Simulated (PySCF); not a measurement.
# A survey of 17O NMR shifts

Computational details: geometry from GFN2-xTB, NMR shieldings at PBE0/pcSseg-1/GIAO, in PySCF (in vacuum, non-relativistic, one averaged value for each set of equivalent atoms, single conformer).

Shieldings were converted by a linear fit to measured shifts: 17O (scatter 10.7 ppm rms, 12.2 ppm with the 3 outliers that the fit left out vs liquid water, solution or neat liquid). Occasional misses reach two or three times the rms, and more in compound classes unlike the fitted ones.

(1) Give the 17O shifts of `CO[C@@H]1CO[Si@@H](CCl)O1`, `COc1cccc(C(=O)F)c1`, `Cl[SiH2]c1ccco1`, `CN[SiH2]O[SiH2]N([SiH3])[SiH3]`, `COCC(=O)O[SiH2]CCl`, `CO[C@@H]1O[SiH2]OC[C@H]1Cl`, `CS(=O)(=O)C[C@H](F)C#N`.

(2) Order these by 17O shift, lowest first.
A. O=CC1=C[SiH2][C@H]1Cl
B. Cl[SiH2]c1ccco1
C. Cl/C=C1\C=CO[SiH2]1
D. CCC[Si](C)(C)O[SiH3]

## Answers

(1) 
| compound | environment | δ (ppm) |
| --- | --- | --- |
| [CH3:1][O:2][C@@H:3]1[CH2:4][O:5][Si@@H:6]([CH2:7][Cl:8])[O:9]1 | O9: oxygen bonded to C, Si, in a 5-membered ring | 53.5 |
| [CH3:1][O:2][C@@H:3]1[CH2:4][O:5][Si@@H:6]([CH2:7][Cl:8])[O:9]1 | O2: ether oxygen | 37.7 |
| [CH3:1][O:2][C@@H:3]1[CH2:4][O:5][Si@@H:6]([CH2:7][Cl:8])[O:9]1 | O5: oxygen bonded to C, Si, in a 5-membered ring | -10.3 |
| [CH3:1][O:2][c:3]1[cH:4][cH:5][cH:6][c:7]([C:8](=[O:9])[F:10])[cH:11]1 | O9: carbonyl oxygen | 348.5 |
| [CH3:1][O:2][c:3]1[cH:4][cH:5][cH:6][c:7]([C:8](=[O:9])[F:10])[cH:11]1 | O2: ether oxygen | 59.9 |
| Cl[SiH2]c1ccco1 | aromatic ring oxygen | 247.3 |
| CN[SiH2]O[SiH2]N([SiH3])[SiH3] | oxygen bonded to 2 Si | 4.7 |
| [CH3:1][O:2][CH2:3][C:4](=[O:5])[O:6][SiH2:7][CH2:8][Cl:9] | O5: carbonyl oxygen | 373.5 |
| [CH3:1][O:2][CH2:3][C:4](=[O:5])[O:6][SiH2:7][CH2:8][Cl:9] | O6: oxygen bonded to C, Si | 125.1 |
| [CH3:1][O:2][CH2:3][C:4](=[O:5])[O:6][SiH2:7][CH2:8][Cl:9] | O2: ether oxygen | -26.0 |
| [CH3:1][O:2][C@@H:3]1[O:4][SiH2:5][O:6][CH2:7][C@H:8]1[Cl:9] | O2: ether oxygen | 31.3 |
| [CH3:1][O:2][C@@H:3]1[O:4][SiH2:5][O:6][CH2:7][C@H:8]1[Cl:9] | O4: oxygen bonded to C, Si, in a 6-membered ring | 22.7 |
| [CH3:1][O:2][C@@H:3]1[O:4][SiH2:5][O:6][CH2:7][C@H:8]1[Cl:9] | O6: oxygen bonded to C, Si, in a 6-membered ring | -25.6 |
| [CH3:1][S:2](=[O:3])(=[O:4])[CH2:5][C@H:6]([F:7])[C:8]#[N:9] | O3: S=O oxygen | 162.6 |
| [CH3:1][S:2](=[O:3])(=[O:4])[CH2:5][C@H:6]([F:7])[C:8]#[N:9] | O4: S=O oxygen | 154.7 |

(2) D (-12.4 ppm, oxygen bonded to 2 Si), C (66.6 ppm, oxygen bonded to C, Si, in a 5-membered ring), B (247.3 ppm, aromatic ring oxygen), A (620.5 ppm, aldehyde oxygen).

Time and hardware: 11 timed runs behind this (PBE0/pcSseg-1 NMR shielding; inputs of 12 to 24 atoms) took 17 to 89 s of wall time each (median 46 s), on one thread of various Arm Neoverse and Intel Xeon processors (where recorded). Some hosts were shared, so the times are rough.
